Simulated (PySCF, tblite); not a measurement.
Problem. What does the GFN2-xTB structure of `Cc1nnn([SiH3])c1C1CC1` look like in three dimensions?

Solution. 
Z-matrix in Å and degrees, rows numbered from 1:
```
C 
C   1  1.4854
N   2  1.3552  1  122.17
N   3  1.2702  2  109.84  1  -179.60
N   4  1.3460  3  109.40  2    -0.04
Si  5  1.7575  4  119.25  3  -179.40
C   5  1.3644  4  108.57  3    -0.07
C   7  1.4698  2  132.76  1     0.97
C   8  1.5052  7  119.69  2  -110.31
C   9  1.4966  8   59.94  7   109.99
H   1  1.0904  2  110.38  3   -89.51
H   1  1.0877  2  110.54  3   150.06
H   1  1.0868  2  109.21  3    29.18
H   6  1.4631  5  106.26  4  -132.91
H   6  1.4521  5  103.36  4   -12.32
H   6  1.4627  5  107.32  4   108.64
H   8  1.0861  7  113.42  2   106.09
H   9  1.0791  8  118.33 10   108.70
H   9  1.0794  8  117.85 10  -107.73
H  10  1.0788  8  118.11  9   107.71
H  10  1.0795  8  118.22  9  -108.60
```

Si6 (SiH3 silicon) is distorted tetrahedral (angles from 103.4° to 114.2°). The N–N distances run from 1.270 Å (N3–N4, aromatic) to 1.346 Å (N4–N5, aromatic), a spread of 0.076 Å. N5 (pyrrole-type nitrogen) is planar (angles 132.2°, 119.2° and 108.6°, sum 360.0°, 0.01 Å off the plane of its three neighbours). N3 (pyridine-type nitrogen) is bent (angle 109.8°).

Structure optimised with GFN2-xTB, isolated species.

Point group: C1 (no symmetry element, even within 0.4 Å). Its GFN2-xTB frequencies are all real (lowest 30 cm⁻¹). The numbers are those of one conformer (N5–C7–C8–C9 71°). 2 starts were optimised and ended at 0.00 and 0.89 kcal/mol (GFN2-xTB); the lowest of these is shown.

These are computed values.

Time and hardware: one of the runs behind this, the PBE0/pcSseg-1 NMR shielding run (21 atoms in its input), took 2.1 min of wall time on one thread (processor not recorded).
